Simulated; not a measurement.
Molecular dynamics of Cl3F3W

input.yaml

```yaml
crystal:
  periodic: [false, false, false]
  atoms:
    - { symbol: W, position_ang: [0.047294, 0.0, 0.0] }
    - { symbol: F, position_ang: [0.021162, 0.0, 1.859434] }
    - { symbol: Cl, position_ang: [2.343201, 0.0, 0.0] }
    - { symbol: Cl, position_ang: [-0.035575, 2.306928, 0.0] }
    - { symbol: F, position_ang: [-1.821669, 0.0, 0.0] }
    - { symbol: Cl, position_ang: [-0.035575, -2.306928, 0.0] }
    - { symbol: F, position_ang: [0.021162, 0.0, -1.859434] }
basis:
  gaussian: { orbitals: def2-SVP }
hamiltonian:
  xc: b3lyp
md:
  timestep: 2.0
  n_steps: 92
  ensemble: nvt_nose_hoover
  temperature: 3000.0
  initial_velocities: maxwell_boltzmann
  seed: 306009
```

Command:

```bash
$ dft run input.yaml --threads 2 --pin off --max-ram 3072MiB --backend cpu --events-out ev --progress --plain --runs-dir out
```

It starts from a relaxed structure.

Output, in part (one step line in 2, the closing report, with atoms numbered from 0):

```
md step     0: t =     0.00 fs  T =  3000.0 K  F+E_penalty+E_count = -47534.57237653 eV  E_kin = 1.938900 eV  conserved = -47532.63347655 eV  (34 SCF iters)
md step     2: t =     4.00 fs  T =  2850.8 K  F+E_penalty+E_count = -47534.47543860 eV  E_kin = 1.842497 eV  conserved = -47532.63296962 eV  (35 SCF iters)
md step     4: t =     8.00 fs  T =  2451.7 K  F+E_penalty+E_count = -47534.21587934 eV  E_kin = 1.584512 eV  conserved = -47532.63173052 eV  (34 SCF iters)
md step     6: t =    12.00 fs  T =  1924.7 K  F+E_penalty+E_count = -47533.87269412 eV  E_kin = 1.243950 eV  conserved = -47532.63021207 eV  (36 SCF iters)
md step     8: t =    16.00 fs  T =  1418.9 K  F+E_penalty+E_count = -47533.54239303 eV  E_kin = 0.917035 eV  conserved = -47532.62888141 eV  (36 SCF iters)
md step    10: t =    20.00 fs  T =  1062.3 K  F+E_penalty+E_count = -47533.30844666 eV  E_kin = 0.686587 eV  conserved = -47532.62823153 eV  (36 SCF iters)
md step    12: t =    24.00 fs  T =   918.3 K  F+E_penalty+E_count = -47533.21199257 eV  E_kin = 0.593494 eV  conserved = -47532.62846391 eV  (37 SCF iters)
md step    14: t =    28.00 fs  T =   968.8 K  F+E_penalty+E_count = -47533.24061070 eV  E_kin = 0.626144 eV  conserved = -47532.62925861 eV  (37 SCF iters)
md step    16: t =    32.00 fs  T =  1143.9 K  F+E_penalty+E_count = -47533.34749659 eV  E_kin = 0.739300 eV  conserved = -47532.62997033 eV  (36 SCF iters)
md step    18: t =    36.00 fs  T =  1376.3 K  F+E_penalty+E_count = -47533.48791147 eV  E_kin = 0.889502 eV  conserved = -47532.63025960 eV  (34 SCF iters)
md step    20: t =    40.00 fs  T =  1628.4 K  F+E_penalty+E_count = -47533.63720100 eV  E_kin = 1.052435 eV  conserved = -47532.63049672 eV  (37 SCF iters)
md step    22: t =    44.00 fs  T =  1863.3 K  F+E_penalty+E_count = -47533.77149274 eV  E_kin = 1.204276 eV  conserved = -47532.63100291 eV  (37 SCF iters)
md step    24: t =    48.00 fs  T =  2022.9 K  F+E_penalty+E_count = -47533.85290177 eV  E_kin = 1.307386 eV  conserved = -47532.63128668 eV  (38 SCF iters)
md step    26: t =    52.00 fs  T =  2067.8 K  F+E_penalty+E_count = -47533.85662568 eV  E_kin = 1.336412 eV  conserved = -47532.63090951 eV  (38 SCF iters)
md step    28: t =    56.00 fs  T =  2016.5 K  F+E_penalty+E_count = -47533.79615189 eV  E_kin = 1.303247 eV  conserved = -47532.63020553 eV  (37 SCF iters)
md step    30: t =    60.00 fs  T =  1922.2 K  F+E_penalty+E_count = -47533.70733380 eV  E_kin = 1.242318 eV  conserved = -47532.62972554 eV  (37 SCF iters)
md step    32: t =    64.00 fs  T =  1827.4 K  F+E_penalty+E_count = -47533.61803755 eV  E_kin = 1.181052 eV  conserved = -47532.62962671 eV  (37 SCF iters)
md step    34: t =    68.00 fs  T =  1744.8 K  F+E_penalty+E_count = -47533.53627393 eV  E_kin = 1.127687 eV  conserved = -47532.62976274 eV  (38 SCF iters)
md step    36: t =    72.00 fs  T =  1667.6 K  F+E_penalty+E_count = -47533.45719857 eV  E_kin = 1.077741 eV  conserved = -47532.62986064 eV  (39 SCF iters)
md step    38: t =    76.00 fs  T =  1591.5 K  F+E_penalty+E_count = -47533.37796197 eV  E_kin = 1.028555 eV  conserved = -47532.62969198 eV  (39 SCF iters)
md step    40: t =    80.00 fs  T =  1534.4 K  F+E_penalty+E_count = -47533.31018770 eV  E_kin = 0.991711 eV  conserved = -47532.62936455 eV  (36 SCF iters)
md step    42: t =    84.00 fs  T =  1526.3 K  F+E_penalty+E_count = -47533.27303774 eV  E_kin = 0.986422 eV  conserved = -47532.62941694 eV  (36 SCF iters)
md step    44: t =    88.00 fs  T =  1564.1 K  F+E_penalty+E_count = -47533.26384887 eV  E_kin = 1.010850 eV  conserved = -47532.63003624 eV  (36 SCF iters)
md step    46: t =    92.00 fs  T =  1597.3 K  F+E_penalty+E_count = -47533.24876184 eV  E_kin = 1.032316 eV  conserved = -47532.63050533 eV  (35 SCF iters)
md step    48: t =    96.00 fs  T =  1583.2 K  F+E_penalty+E_count = -47533.20034648 eV  E_kin = 1.023203 eV  conserved = -47532.63026941 eV  (36 SCF iters)
md step    50: t =   100.00 fs  T =  1533.7 K  F+E_penalty+E_count = -47533.12798136 eV  E_kin = 0.991244 eV  conserved = -47532.62973554 eV  (36 SCF iters)
md step    52: t =   104.00 fs  T =  1490.1 K  F+E_penalty+E_count = -47533.05927860 eV  E_kin = 0.963019 eV  conserved = -47532.62935177 eV  (36 SCF iters)
md step    54: t =   108.00 fs  T =  1484.8 K  F+E_penalty+E_count = -47533.01484828 eV  E_kin = 0.959649 eV  conserved = -47532.62899163 eV  (36 SCF iters)
md step    56: t =   112.00 fs  T =  1545.9 K  F+E_penalty+E_count = -47533.01140067 eV  E_kin = 0.999132 eV  conserved = -47532.62855926 eV  (37 SCF iters)
md step    58: t =   116.00 fs  T =  1701.7 K  F+E_penalty+E_count = -47533.06558700 eV  E_kin = 1.099800 eV  conserved = -47532.62838543 eV  (38 SCF iters)
md step    60: t =   120.00 fs  T =  1955.6 K  F+E_penalty+E_count = -47533.17748021 eV  E_kin = 1.263883 eV  conserved = -47532.62874098 eV  (36 SCF iters)
md step    62: t =   124.00 fs  T =  2261.2 K  F+E_penalty+E_count = -47533.31545354 eV  E_kin = 1.461438 eV  conserved = -47532.62950063 eV  (36 SCF iters)
md step    64: t =   128.00 fs  T =  2531.6 K  F+E_penalty+E_count = -47533.42349818 eV  E_kin = 1.636164 eV  conserved = -47532.63018027 eV  (37 SCF iters)
md step    66: t =   132.00 fs  T =  2681.6 K  F+E_penalty+E_count = -47533.44954497 eV  E_kin = 1.733140 eV  conserved = -47532.63019598 eV  (36 SCF iters)
md step    68: t =   136.00 fs  T =  2681.6 K  F+E_penalty+E_count = -47533.37895240 eV  E_kin = 1.733111 eV  conserved = -47532.62946145 eV  (36 SCF iters)
md step    70: t =   140.00 fs  T =  2565.9 K  F+E_penalty+E_count = -47533.23859435 eV  E_kin = 1.658314 eV  conserved = -47532.62879234 eV  (38 SCF iters)
md step    72: t =   144.00 fs  T =  2369.3 K  F+E_penalty+E_count = -47533.05362552 eV  E_kin = 1.531273 eV  conserved = -47532.62873215 eV  (39 SCF iters)
md step    74: t =   148.00 fs  T =  2086.5 K  F+E_penalty+E_count = -47532.82103490 eV  E_kin = 1.348507 eV  conserved = -47532.62852708 eV  (37 SCF iters)
md step    76: t =   152.00 fs  T =  1727.8 K  F+E_penalty+E_count = -47532.54789016 eV  E_kin = 1.116706 eV  conserved = -47532.62765349 eV  (39 SCF iters)
md step    78: t =   156.00 fs  T =  1364.8 K  F+E_penalty+E_count = -47532.28077948 eV  E_kin = 0.882076 eV  conserved = -47532.62660864 eV  (38 SCF iters)
md step    80: t =   160.00 fs  T =  1094.1 K  F+E_penalty+E_count = -47532.08103946 eV  E_kin = 0.707118 eV  conserved = -47532.62595772 eV  (38 SCF iters)
md step    82: t =   164.00 fs  T =   985.8 K  F+E_penalty+E_count = -47531.99102172 eV  E_kin = 0.637106 eV  conserved = -47532.62581713 eV  (41 SCF iters)
md step    84: t =   168.00 fs  T =  1062.1 K  F+E_penalty+E_count = -47532.02161373 eV  E_kin = 0.686442 eV  conserved = -47532.62623595 eV  (41 SCF iters)
md step    86: t =   172.00 fs  T =  1289.6 K  F+E_penalty+E_count = -47532.14807711 eV  E_kin = 0.833464 eV  conserved = -47532.62727344 eV  (39 SCF iters)
md step    88: t =   176.00 fs  T =  1574.8 K  F+E_penalty+E_count = -47532.30820424 eV  E_kin = 1.017819 eV  conserved = -47532.62871119 eV  (40 SCF iters)
md step    90: t =   180.00 fs  T =  1788.9 K  F+E_penalty+E_count = -47532.41851540 eV  E_kin = 1.156169 eV  conserved = -47532.62978775 eV  (39 SCF iters)
md step    92: t =   184.00 fs  T =  1841.7 K  F+E_penalty+E_count = -47532.42220696 eV  E_kin = 1.190265 eV  conserved = -47532.62947490 eV  (38 SCF iters)
Total energy: -47532.42252163 eV, -1746.7843090367 hartree
Atom 0 at     0.210113     0.048197    -0.096312 Å, force    -6.339960    -0.146172     4.045262 eV/Å
Atom 1 at    -0.255633     0.139378     1.742143 Å, force     1.229374     0.346054    -0.384465 eV/Å
Atom 2 at     2.244669    -0.636303    -0.402546 Å, force     2.082240    -0.094915    -0.224453 eV/Å
Atom 3 at    -0.646240     2.322176     0.452906 Å, force     1.075638    -0.639329    -0.523571 eV/Å
Atom 4 at    -1.497066    -0.409188    -0.682235 Å, force     0.059464    -0.083629    -0.171501 eV/Å
Atom 5 at    -0.240554    -2.261092     0.797860 Å, force     0.806304     0.366029    -1.130885 eV/Å
Atom 6 at     0.103623     0.876755    -1.710667 Å, force     1.086939     0.251962    -1.610386 eV/Å
Dipole moment:     0.710483     0.009281    -0.245030 e Å
```

The run went to its last step. The conserved energy stayed within 1.1 meV per atom of its start (net change 0.57 meV per atom), so the integration is sound. The mean temperature of the second half is 41 % below the set value. A run of 0.18 ps of so small a system gives no equilibrium averages.

The same pairs are bonded in the first frame and the last. Pairs count as bonded within 1.25 times the sum of covalent radii (0.12 Å more for H–H).

Last frame:

```xyz
7
Properties=species:S:1:pos:R:3
W 0.210 0.048 -0.096
F -0.256 0.139 1.742
Cl 2.245 -0.636 -0.403
Cl -0.646 2.322 0.453
F -1.497 -0.409 -0.682
Cl -0.241 -2.261 0.798
F 0.104 0.877 -1.711
```

The run took 9.5 min on 2 threads of Arm Neoverse V2 (shared host), peak memory 0.36 GiB.
